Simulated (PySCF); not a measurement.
Do core-level shifts follow atomic charges?

Species: C₄H₈GeO.
Numbering: `[CH2:1]=[C:2]1[CH2:3][C@H:4]1[O:5][GeH3:6]`

Binding energies: delta-SCF UKS SCAN, pcX-2 on the ionised atom, pcseg-1 elsewhere, spin-free X2C (PySCF 2.14.0). Charges: PBE0/pcSseg-1 ground-state density, for the ionised atom.

```
atom                      environment  C 1s (eV)  Mulliken (e)  IAO (e)  Hirshfeld (e)  ESP (e)
  C1             terminal =CH2 carbon     290.31        -0.121   -0.316         -0.100   -0.572
  C2  fully substituted alkene carbon     290.52        -0.267   -0.026         -0.019   +0.193
  C3                   allylic carbon     290.58        -0.161   -0.310         -0.097   -0.448
  C4       sp3 carbon bound to oxygen     292.05        +0.117   +0.062         +0.018   +0.073
```

Question: How well does each charge scheme correlate with the binding energies over these sites?

Answer: Mulliken: r = 0.89, slope 4.4 eV per e; Hirshfeld: r = 0.79, slope 10.8 eV per e; IAO: r = 0.74, slope 3.1 eV per e; ESP: r = 0.51, slope 1.1 eV per e. Mulliken charges have the highest r, on only 4 points.

Question: The point-charge model writes a binding energy as kq + V + constant, with V the potential of the other atoms' charges at the site. What does it give with the IAO charges?

Answer: V = Σ 14.40 eV Å × q/r over all other atoms: +3.65 eV at C1, -2.24 eV at C2, +3.32 eV at C3, -3.40 eV at C4. Fitting binding energy − V to q gives k = 21.9 eV per e and leaves an rms residual of 0.33 eV, against 0.46 eV for the fit on q alone. The model has no term for differences in relaxation between sites.

One conformer (not necessarily the lowest) at the PBE0-D3(BJ)/def2-SVP geometry, without solvent, vibrations or thermal averaging.

Shape of the structure used: `[CH2:1]=[C:2]1[CH2:3][C@H:4]1[O:5][GeH3:6]`: C3–C4–O5–Ge6 116°.

Time and hardware: of two timed runs behind this (inputs of 14 atoms), the shorter took 18 s of wall time and the longer 47 s, on one thread of Arm Neoverse V2. Of these: PBE0/pcSseg-1 NMR shielding, 18 s. The hosts were shared with other jobs, which can slow a run.
